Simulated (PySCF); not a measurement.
Isomers of C4H5F3O2. Computed with PBE0-D3(BJ)/def2-SVP geometry optimisation, gas phase (PySCF 2.14.0). Energies are electronic, without zero-point or thermal terms, for one conformer each. No frequencies were run at this level. Point groups hold within 0.08 Å.

**Question.** Rank from lowest to highest electronic energy at this level (kcal/mol).
A. `[CH3:1][C:2](=[O:3])[O:4][CH2:5][C:6]([F:7])([F:8])[F:9]` with C1–C2–O4–C5 174°, C2–O4–C5–C6 -104°
B. `[CH3:1][CH2:2][O:3][C:4](=[O:5])[C:6]([F:7])([F:8])[F:9]` with C1–C2–O3–C4 82°, C2–O3–C4–O5 1°

**Answer.** A (0.0), B (8.9).

```
          SMILES      E (Eh)  E rel (kcal/mol)  dipole (D)  point group       A, B, C (MHz)
CC(=O)OCC(F)(F)F  -604.37224               0.0        2.21           C1  3371, 969.0, 911.5
CCOC(=O)C(F)(F)F  -604.35811               8.9        2.99           C1   3174, 1010, 950.6
```

**Question.** How do the relative energies change in single points at PBE0/pcSseg-1 (no added dispersion term) on the same geometries?

**Answer.** 
```
          SMILES  PBE0-D3(BJ)/def2-SVP (kcal/mol)  PBE0/pcSseg-1 (kcal/mol)  shift
CC(=O)OCC(F)(F)F                              0.0                       0.0    0.0
CCOC(=O)C(F)(F)F                              8.9                       9.1   +0.2
```

Each column counts from its own lowest isomer. The order is unchanged; the largest shift is 0.2 kcal/mol.

Wall time of the runs with 14 atoms in the input: PBE0/pcSseg-1 NMR shielding (2 runs), 21 to 29 s each; PBE0-D3(BJ)/def2-SVP geometry optimisation (2 runs), 2.3 to 3.3 min each. They ran on one thread (processor not recorded). Each time covers all that its run computed.
